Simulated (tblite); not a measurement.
Compound: C₄H₅ClN₂.
Cartesian coordinates in Å at the GFN2-xTB level; atoms count from 1:
```xyz
12
C4H5ClN2 angstrom
C     -1.8686    0.0829    0.2230
N     -0.4417    0.0683    0.0803
C      0.3525   -0.9812   -0.2007
C      1.6429   -0.5093   -0.2809
C      1.5106    0.8650   -0.0307
Cl     2.7546    2.0223    0.0141
N      0.2504    1.1984    0.1845
H     -2.2222   -0.9205    0.4525
H     -2.1358    0.7636    1.0302
H     -2.3431    0.4328   -0.6971
H     -0.0396   -1.9711   -0.3182
H      2.5412   -1.0518   -0.4829
```

Computed with GFN2-xTB (tblite): harmonic, unscaled wavenumbers at the GFN2-xTB geometry, gas phase. The method is semi-empirical: single wavenumbers can be off by several per cent or more. The optimisation stopped once no atom felt more than 0.01 eV/Å.

Lowest wavenumbers of the output (negative numbers stand for imaginary wavenumbers):
```
mode    cm-1
  1     -29.6
  2     169.6
  3     220.6
  4     275.1
  5     381.2
  6     453.3
  7     580.1
  8     635.7
  9     702.1
 10     791.1
 11     803.9
 12     953.1
 13    1001.0
 14    1051.7
 15    1066.6
```

Question: Is this structure a minimum?

Answer: Not by this Hessian. 1 mode is imaginary beyond 20i (30i cm⁻¹), so at this level the point lies at or near a first-order saddle. The curvature is small, so loose convergence or finite differences may be the whole cause.

Question: Which atoms move in the imaginary mode?

Answer: 30i: H8 (methyl hydrogen) 32 %, H9 (methyl hydrogen) 32 %, H10 (methyl hydrogen) 32 %. These are shares of the mass-weighted motion.

Question: What is the remedy?

Answer: Step along that mode in both directions, optimise again with tighter thresholds and repeat the frequencies. The zero-point energy of this point (54.5 kcal/mol) counts the 29 real modes alone, and thermal corrections from it aren't those of a minimum.

Run time: the GFN2-xTB harmonic vibrations run behind this (12 atoms in its input) took 0.24 s on one thread of Arm Neoverse V2, with a peak memory of 0.18 GiB. The host was shared, so the time is rough.
